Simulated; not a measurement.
Results of a calculation; reference values are marked as such.
Species: Ru I. Configuration: [Kr] 4d7 5s1. Code: a radial shooting solver on a logarithmic mesh with Libxc functionals. Model: scalar-relativistic Kohn-Sham, PBE, spin-polarised, spherical densities, finite nucleus; open shells are filled with parallel spins first (spin-orbit coupling, left out, can overturn this in heavy ions); Fermi nuclear charge, rms radius 4.4809 fm.

Normalised radial functions P(r) = r R(r), r in bohr:

| r | 4s down | 4p down |
|---|---|---|
| 0.003332 | 0.1098 | 0.0050 |
| 0.005257 | 0.1540 | 0.0114 |
| 0.008294 | 0.2037 | 0.0253 |
| 0.01319 | 0.2428 | 0.0552 |
| 0.02081 | 0.2330 | 0.1125 |
| 0.03284 | 0.1204 | 0.2076 |
| 0.05222 | -0.1280 | 0.3251 |
| 0.0824 | -0.3809 | 0.3626 |
| 0.13 | -0.3006 | 0.1438 |
| 0.2068 | 0.2906 | -0.3497 |
| 0.3262 | 0.6187 | -0.5498 |
| 0.5147 | -0.1776 | 0.1141 |
| 0.8186 | -1.1148 | 0.9813 |
| 1.291 | -0.8319 | 0.8962 |
| 2.038 | -0.2095 | 0.3186 |
| 3.241 | -0.0149 | 0.0411 |
| 5.113 | -0.0002 | 0.0015 |
| 8.067 | 0.0000 | 0.0000 |
| 12.83 | 0.0000 | 0.0000 |

4s down: eigenvalue -75.153 eV, 3 radial nodes at r = 0.0422, 0.170, 0.480 bohr, <r> = 1.02 bohr, 90 % of the charge inside 1.48 bohr. 4p down: eigenvalue -45.122 eV, 2 radial nodes at r = 0.151, 0.488 bohr, <r> = 1.13 bohr, 90 % of the charge inside 1.67 bohr.

Run time: the run behind this took 0.23 s on one thread (processor not recorded).
